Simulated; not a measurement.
Values are calculated unless marked as measured or tabulated.
Q: All-electron atom: Bk in [Rn] 5f9 7s2. Code: a radial shooting solver on a logarithmic mesh with Libxc functionals. Model: Dirac Kohn-Sham, PBEsol, spin-unpolarised, spherical densities, finite nucleus; open shells are shared between the two j in proportion to 2j + 1; Fermi nuclear charge, rms radius 5.82 fm (estimated from 0.836 A^(1/3) + 0.57 fm). Some entries of the table are withheld. Estimate them.

| orbital | occ. | eigenvalue (eV) | <r^2> (bohr^2) |
|---|---|---|---|
| 1s1/2 | 2 | -131657.8 | 0.0002250 |
| 2s1/2 | 2 | -25096.81 | 0.003283 |
| 2p1/2 | 2 | -24279.62 | 0.002230 |
| 2p3/2 | 4 | -19286.10 | 0.003388 |
| 3s1/2 | 2 | -6440.784 | 0.02128 |
| 3p1/2 | 2 | -6060.116 | 0.01898 |
| 3p3/2 | 4 | -4893.699 | 0.02503 |
| 3d3/2 | 4 | (1) | (2) |
| 3d5/2 | 6 | (3) | (4) |
| 4s1/2 | 2 | -1689.526 | 0.09758 |
| 4p1/2 | 2 | -1513.644 | 0.09655 |
| 4p3/2 | 4 | -1201.383 | 0.1229 |
| 4d3/2 | 4 | -921.4199 | 0.1205 |
| 4d5/2 | 6 | -865.0834 | 0.1286 |
| 4f5/2 | 6 | -496.1982 | 0.1186 |
| 4f7/2 | 8 | -480.8688 | 0.1224 |
| 5s1/2 | 2 | -382.7593 | 0.4053 |
| 5p1/2 | 2 | -311.4000 | 0.4344 |
| 5p3/2 | 4 | -232.6815 | 0.5537 |
| 5d3/2 | 4 | -127.8159 | 0.6809 |
| 5d5/2 | 6 | -116.1008 | 0.7311 |
| 6s1/2 | 2 | -54.0547 | 1.987 |
| 6p1/2 | 2 | -33.1593 | 2.508 |
| 6p3/2 | 4 | -21.0361 | 3.544 |
| 5f5/2 | 3.85714 | -4.3408 | 1.906 |
| 7s1/2 | 2 | -3.9788 | 17.88 |
| 5f7/2 | 5.14286 | -2.8865 | 2.129 |
| 7p1/2 | 0 | -1.3135 | 34.46 |
| 6d3/2 | 0 | -1.2195 | 15.76 |
| 6d5/2 | 0 | -0.8079 | 20.33 |
| 7p3/2 | 0 | -0.7471 | 51.58 |

A: 
(1) 3d3/2 eigenvalue (eV): -4288.865
(2) 3d3/2 <r^2> (bohr^2): 0.01865
(3) 3d5/2 eigenvalue (eV): -4059.564
(4) 3d5/2 <r^2> (bohr^2): 0.02025

The run behind this took 0.22 s of wall time on one thread (processor not recorded).
